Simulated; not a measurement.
The mean radii <r> (bohr) of the occupied orbitals of an atom or ion are listed with their occupations. Method: scalar-relativistic Kohn-Sham, LDA (Slater exchange, Perdew-Wang correlation), spin-polarised, spherical densities, finite nucleus; Fermi nuclear charge, rms radius of each element as measured or else 0.836 A^(1/3) + 0.57 fm; computed with a radial shooting solver on a logarithmic mesh with Libxc functionals.

| orbital | occ. | <r> |
|---|---|---|
| 1s up | 1 | 0.01241 |
| 1s down | 1 | 0.01241 |
| 2s up | 1 | 0.05202 |
| 2s down | 1 | 0.05202 |
| 2p up | 3 | 0.04937 |
| 2p down | 3 | 0.04937 |
| 3s up | 1 | 0.1344 |
| 3s down | 1 | 0.1344 |
| 3p up | 3 | 0.1401 |
| 3p down | 3 | 0.1401 |
| 3d up | 5 | 0.1279 |
| 3d down | 5 | 0.1278 |
| 4s up | 1 | 0.2891 |
| 4s down | 1 | 0.2891 |
| 4p up | 3 | 0.3142 |
| 4p down | 3 | 0.3142 |
| 4d up | 5 | 0.3249 |
| 4d down | 5 | 0.3248 |
| 4f up | 7 | 0.3157 |
| 4f down | 7 | 0.3156 |
| 5s up | 1 | 0.5892 |
| 5s down | 1 | 0.5881 |
| 5p up | 3 | 0.6664 |
| 5p down | 3 | 0.6650 |
| 5d up | 5 | 0.7701 |
| 5d down | 5 | 0.7688 |
| 6s up | 1 | 1.270 |
| 6s down | 1 | 1.280 |
| 6p up | 3 | 1.567 |
| 6p down | 3 | 1.590 |
| 5f up | 7 | 1.086 |
| 5f down | 1 | 1.107 |
| 7s up | 1 | 3.244 |
| 7s down | 1 | 3.275 |
| 7p up | 2 | 4.570 |

Name the element and its charge. Open shells, if any, are filled with parallel spins first.

Answer. Z = 98, californium, charge 0: Cf in [Rn] 5f8 7s2 7p2. The 1s radius gives Z: for a bare nucleus <r> = (2 gamma + 1)/(2Z) with gamma = sqrt(1 - (Z/c)^2), 0.01223 bohr for Z = 98, and screening makes it slightly larger (0.01241 here). The occupations add up to 98, and the charge is Z minus that.

Time and hardware: the calculation behind this needed 0.32 s on one thread (processor not recorded).
